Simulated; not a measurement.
Born–Oppenheimer molecular dynamics of ClH₅N₂Si (9 atoms, charge 0, multiplicity 1). It starts from a relaxed structure.

Level of theory: RKS PBE-D4/def2-SVP.

```json
{
  "ensemble": "NVT, Nosé–Hoover chain",
  "time step": "1 fs",
  "steps asked": "150",
  "set temperature": "2000 K",
  "thermostat": "time constant 100 fs, chain length 3 (defaults)",
  "temperature schedule": "37 steps to 2000 K, then 113 steps to 500 K",
  "seed": "55650"
}
```

First frame:

```xyz
9
Properties=species:S:1:pos:R:3
Si -0.111 0.000 -0.013
H -0.118 -0.089 1.487
Cl 1.928 0.109 -0.528
N -0.797 1.372 -0.806
H -1.794 1.569 -0.695
H -0.247 2.228 -0.896
N -0.992 -1.381 -0.551
H -0.913 -2.259 -0.033
H -1.091 -1.550 -1.556
```

Problem. What does the run give?

Solution. All steps were run.

* steps done: 150
* time covered: 150 fs
* mean temperature over the second half: 1323 K
* spread of the potential energy over the second half: 27.9 meV per atom
* mean potential energy of the second half above the start: 127.1 meV per atom

The conserved energy stayed within 3.6 meV per atom of its start (net change 0.8 meV per atom), so there is no drift, though single steps change it by up to 27 meV in the whole system, a sign of fast motions only just resolved. The schedule's set-point averaged 998 K over the second half and the system 1323 K, so it lags behind the ramp. A run of 0.15 ps of so small a system gives no equilibrium averages.

Problem. What happens to the structure?

Solution. The same pairs are bonded in the first frame and the last. Pairs count as bonded within 1.25 times the sum of covalent radii (0.12 Å more for H–H). The details hang on the random start.

Problem. How do temperature and energy run in time?

Solution. 
| time (fs) | T (K) | potential energy less start (eV) | conserved less start (meV/atom) |
| --- | --- | --- | --- |
| 0.0 | 2000 | 0.000 | 0.00 |
| 12.0 | 1147 | 0.793 | 1.99 |
| 24.0 | 813 | 1.096 | 1.15 |
| 36.0 | 854 | 1.093 | 1.75 |
| 48.0 | 1194 | 0.813 | 0.34 |
| 60.0 | 1177 | 0.906 | 1.72 |
| 72.0 | 1516 | 0.686 | 1.26 |
| 84.0 | 1300 | 0.988 | 2.30 |
| 96.0 | 1184 | 1.155 | 0.87 |
| 108.0 | 1404 | 1.073 | 2.60 |
| 120.0 | 1302 | 1.235 | 1.56 |
| 132.0 | 1379 | 1.228 | 1.69 |
| 144.0 | 1185 | 1.416 | 0.36 |

The run took 5.9 min on 1 thread of AMD EPYC 7B13 (Zen 3), on a shared host, peak memory 0.14 GiB.
